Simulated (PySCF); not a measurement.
Spectra and structures to be paired. Method: PySCF, TDDFT CAM-B3LYP/def2-SVPD, vertical, gas phase, core orbitals frozen in the response. Geometries: PBE0-D3(BJ)/def2-SVP; one conformer of each isolated species. Triplets are in the Tamm–Dancoff approximation. Relativistic effects are left out although some hold elements past zinc.

A. `F[C](F)(F)[GeH2][SH]`
B. `C1C[C@H]2CCC[C@@H](C1)C2`
C. `O=CC1=PC=N[N]1[GeH3]`

Lowest singlet levels (six at most, fewer where fewer were computed) with oscillator strengths:

1. 314 nm (f 0.001); 269 nm (f 0.192); 260 nm (f 0.006); 243 nm (f 0.085); 215 nm (f 0.002); 197 nm (f 0.000); T1 2.98 eV
2. 159 nm (f 0.000); 158 nm (f 0.001); 153 nm (f 0.008); 147 nm (f 0.007); 147 nm (f 0.014); 146 nm (f 0.026); T1 7.58 eV
3. 211 nm (f 0.015); 202 nm (f 0.017); 171 nm (f 0.003); 164 nm (f 0.003); 160 nm (f 0.001); 154 nm (f 0.125); T1 5.40 eV

Question: Which spectrum belongs to which structure?

Answer: 1 = C, 2 = B, 3 = A.
- A: S1 at 5.87 eV, HOMO→LUMO (70%), HOMO→LUMO+1 (14%); Löwdin shares by element: HOMO sulfur 75%, germanium 10%, hydrogen 6% or more; LUMO sulfur 40%, germanium 24%, hydrogen 17% or more (atoms not listed hold the other 18%); HOMO -9.15 and LUMO 0.30 eV.
- B: S1 at 7.80 eV, HOMO→LUMO (92%); Löwdin shares by element: HOMO carbon 38% or more, hydrogen 6% or more (atoms not listed hold the other 55%); LUMO carbon 12% or more, hydrogen 10% or more (atoms not listed hold the other 78%); HOMO -9.25 and LUMO 1.29 eV; point group Cs, 1 of its 6 listed states under f = 0.0005.
- C: S1 at 3.95 eV, HOMO-3→LUMO (50%), HOMO-1→LUMO (42%); Löwdin shares by element: HOMO phosphorus 36%, carbon 32% or more, nitrogen 13% or more (atoms not listed hold the other 19%); LUMO carbon 34% or more, phosphorus 21%, oxygen 19% (atoms not listed hold the other 26%); HOMO -8.65 and LUMO -1.41 eV; point group Cs, 1 of its 6 listed states under f = 0.0005.

Without π bonds the low states are Rydberg-like; a valence basis with one diffuse set may place them up to an eV too high.

Time and hardware: 3 timed runs behind this (TDDFT CAM-B3LYP/def2-SVPD; inputs of 9 to 25 atoms) needed 78 s to 11 min of wall time each, on one thread of Arm Neoverse V1 or Intel Xeon Platinum 8259CL (where recorded). Some hosts were shared with other jobs, which can slow a run.
